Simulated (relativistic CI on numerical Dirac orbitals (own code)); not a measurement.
# What each ingredient does to the levels of Lv XII

Base calculation: Dirac-Coulomb-Breit CI, KLI orbitals optimised for each configuration, model QED (radiative potential, 1s self-energy scaled to tabulated hydrogen-like ionisation energies up to Z = 110 and extrapolated), unscaled Slater integrals.

Configuration list (outside the closed core [Xe] 4f14 5d10 5f14): 6s²6p⁶6d⁵, 6s²6p⁶6d⁴7s, 6s²6p⁶6d⁴6f, 6s²6p⁶6d⁴7p, 6s²6p⁵6d⁶, 6s²6p⁶6d³7s7p, 6s²6p⁶6d³6f7s, 6s²6p⁶6d⁴8s, 6s6p⁶6d⁶, 6s²6p⁶6d³7s², 6s²6p⁶6d²6f7s², 6s²6p⁶6d²7s²7p, 6s²6p⁶6d²7s²8s, 6p⁶6d⁷, 6p⁵6d⁸. Double excitations out of closed p, d and f shells are left out; levels of such configurations are missing from the list, as are those of other unlisted configurations, and high levels can miss mixing partners.

The lowest level and the first level of each name with at least 55 % of one term (blank where a level has no safe partner in the second run):

```tsv
Level	Base (cm⁻¹)	Shift (cm⁻¹)
6s²6p⁶6d⁵ ⁴P5/2	0.0	0.0
6s²6p⁶6d⁵ ²D3/2	87795.0	+1584.0
6s²6p⁶6d⁵ ⁴D1/2	108309.1	+1966.3
6s²6p⁶6d⁵ ²I13/2	113935.4	-1211.7
6s²6p⁶6d⁵ ²G7/2	123399.4	+2086.2
6s²6p⁶6d⁵ ⁴F5/2	125349.8	+941.1
6s²6p⁶6d⁵ ²G9/2	145095.1	+736.7
6s²6p⁶6d⁵ ²P3/2	160818.8	+3690.6
6s²6p⁶6d⁴7s ⁶D3/2	184299.6	
6s²6p⁶6d⁴7s ⁶D5/2	200429.0	
6s²6p⁶6d⁴7s ⁴H11/2	255641.6	
6s²6p⁶6d⁴7s ⁴H13/2	261864.5	
6s²6p⁶6d⁴7s ⁴D1/2	271732.1
```

At this charge energies of transitions that change n are usually good to better than 1 %, and those within a shell (Δn = 0) to a few per cent. Terms inside the open d or f shell come out 10 to 20 % too wide with unscaled integrals. Levels and lines within the n = 5 or 6 shells can be off by up to 10 % or somewhat more, and those that change n by about 2 %, since core polarisation is missing.

Question: One thing was changed in a second run, which moved the levels as shown. Which?
A. QED terms removed
B. only the first configuration
C. Breit term removed

Answer: B. Only the first configuration. With fewer configurations the levels that remain lose their mixing partners.

LS names give the leading component of a level, which can be under half, so a name can repeat, a term be missing and a line seem to break the LS rules.

Run times: of two timed runs behind this, the shorter needed 0.23 s of wall time and the longer 3.7 s, on one thread of Arm Neoverse N1. The hosts were shared with other jobs, which can slow a run.
